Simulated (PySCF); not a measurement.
## Electric field gradients of SMILES [SiH3]CBBr, CH6BBrSi

Structure with atom numbers: `[SiH3:1][CH2:2][BH:3][Br:4]`. Each H is labelled by its parent atom.

[PySCF 2.14.0: field gradients with picture change; PBE0/pcJ-1 (dyall-v2z on Br, pcJ-1 with s functions decontracted on Si), 2c X2C, spin–orbit coupling included (SNSO), no solvent, Gaussian nuclear model, PBE0-D3(BJ)/def2-SVP geometry]

Quadrupole moments (barn): 79Br 0.313, 11B 0.04059. With this set bromine couplings come out about 5 to 10 % above microwave values.

**Question.** Give Vzz, the asymmetry η and eQq/h.

**Answer.** 
```csv
nucleus,atoms,Vzz (au),η,eQq/h (MHz)
79Br,Br4,4.164,0.75,306.2
11B,B3,0.436,0.71,4.16
```

**Question.** Where would the pure NQR of 79Br at Br4 lie?

**Answer.** I = 3/2: ν = ½|eQq/h|(1 + η²/3)^½ = 167 MHz, an estimate for the free molecule; solids mostly lie some per cent lower.

**Question.** What do the heavy atoms' gradients become without picture change, and without relativity?

**Answer.** 
```json
{"atoms": "Br4", "with picture change": "4.164", "without": "4.302", "non-relativistic": "3.888"}
```

Vzz in au. Without picture change the untransformed operator acts on decoupled orbitals, whose amplitude near the nucleus is too large.

Of two timed runs behind this (inputs of 10 atoms), the shorter took 30 s of wall time and the longer 88 s, on one thread of Intel Xeon Platinum 8488C. The hosts were shared with other jobs.
